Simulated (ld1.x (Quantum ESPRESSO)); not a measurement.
## Logarithmic derivatives: Zn, ultrasoft

```json
{"Element": "Zn (Z = 30)", "Generator": "ld1.x (Quantum ESPRESSO) 7.5", "Type": "ultrasoft", "Functional": "PBE", "Relativity": "scalar-relativistic", "Frozen core": "[Ne]", "Valence charge": "20", "Reference configuration": "3s2 3p6 3d10 4s2 4p0", "Partial waves": "3s (bound): rcut 1.20, rcutus 1.30 bohr; 4s (bound): rcut 1.20, rcutus 1.30 bohr; 3p (bound): rcut 1.10, rcutus 1.25 bohr; 4p (bound, empty): rcut 1.10, rcutus 1.25 bohr; 3d (bound): rcut 1.05, rcutus 1.20 bohr; 3d channel at 3.05 Ry: rcut 1.05, rcutus 1.20 bohr", "Local potential": "all-electron potential smoothed inside 1.10 bohr (lloc = -2)", "Core correction": "none", "Augmentation charge": "PSQ, inside the norm-conserving radii"}
```

The phase is arctan(r·u′/u) with u = r·R(r), unwrapped; energies in Ry, scanned from -11 to 5 Ry. A pole is an energy at which the radial function vanishes at the test radius. The pseudo phase is shifted by a multiple of π to meet the all-electron one at the reference energy, and phase errors are pseudo minus all-electron; the curves can meet again beyond the range given. Levels narrower than the energy grid can be missing from the lists of poles.

```csv
channel,radius (bohr),reference energy (Ry),"poles, all-electron","poles, pseudo",unbroken range about the reference energy with phases within 0.05 rad,phase error 1 Ry above the reference energy (rad)
s,1.41,-0.44,-9.08,-9.08,the whole range,-0.000
p,1.41,-0.08,-5.53,-5.53,the whole range,-0.000
d,1.41,-0.75,0.34,0.34,the whole range,+0.000
```

Phases in the p channel:

```json
{"E (Ry)": "-11.00", "all-electron": "1.317", "pseudo": "1.316"}
{"E (Ry)": "-10.52", "all-electron": "1.306", "pseudo": "1.305"}
{"E (Ry)": "-10.04", "all-electron": "1.292", "pseudo": "1.292"}
{"E (Ry)": "-9.56", "all-electron": "1.276", "pseudo": "1.276"}
{"E (Ry)": "-9.08", "all-electron": "1.255", "pseudo": "1.254"}
{"E (Ry)": "-8.60", "all-electron": "1.225", "pseudo": "1.225"}
{"E (Ry)": "-8.12", "all-electron": "1.181", "pseudo": "1.181"}
{"E (Ry)": "-7.64", "all-electron": "1.103", "pseudo": "1.103"}
{"E (Ry)": "-7.16", "all-electron": "0.922", "pseudo": "0.921"}
{"E (Ry)": "-6.68", "all-electron": "0.194", "pseudo": "0.192"}
{"E (Ry)": "-6.20", "all-electron": "-1.173", "pseudo": "-1.173"}
{"E (Ry)": "-5.72", "all-electron": "-1.514", "pseudo": "-1.514"}
{"E (Ry)": "-5.24", "all-electron": "-1.631", "pseudo": "-1.631"}
{"E (Ry)": "-4.76", "all-electron": "-1.692", "pseudo": "-1.692"}
{"E (Ry)": "-4.28", "all-electron": "-1.733", "pseudo": "-1.733"}
{"E (Ry)": "-3.80", "all-electron": "-1.763", "pseudo": "-1.764"}
{"E (Ry)": "-3.32", "all-electron": "-1.790", "pseudo": "-1.790"}
{"E (Ry)": "-2.84", "all-electron": "-1.813", "pseudo": "-1.813"}
{"E (Ry)": "-2.36", "all-electron": "-1.836", "pseudo": "-1.836"}
{"E (Ry)": "-1.88", "all-electron": "-1.860", "pseudo": "-1.860"}
{"E (Ry)": "-1.40", "all-electron": "-1.884", "pseudo": "-1.884"}
{"E (Ry)": "-0.92", "all-electron": "-1.911", "pseudo": "-1.911"}
{"E (Ry)": "-0.44", "all-electron": "-1.941", "pseudo": "-1.941"}
{"E (Ry)": "0.04", "all-electron": "-1.975", "pseudo": "-1.975"}
{"E (Ry)": "0.52", "all-electron": "-2.015", "pseudo": "-2.015"}
{"E (Ry)": "1.00", "all-electron": "-2.062", "pseudo": "-2.062"}
{"E (Ry)": "1.48", "all-electron": "-2.121", "pseudo": "-2.121"}
{"E (Ry)": "1.96", "all-electron": "-2.194", "pseudo": "-2.195"}
{"E (Ry)": "2.44", "all-electron": "-2.289", "pseudo": "-2.290"}
{"E (Ry)": "2.92", "all-electron": "-2.414", "pseudo": "-2.417"}
{"E (Ry)": "3.40", "all-electron": "-2.582", "pseudo": "-2.586"}
{"E (Ry)": "3.88", "all-electron": "-2.804", "pseudo": "-2.812"}
{"E (Ry)": "4.36", "all-electron": "-3.080", "pseudo": "-3.091"}
{"E (Ry)": "4.84", "all-electron": "-3.380", "pseudo": "-3.395"}
```

Timing: the run behind this took 2.1 s on one thread (processor not recorded).
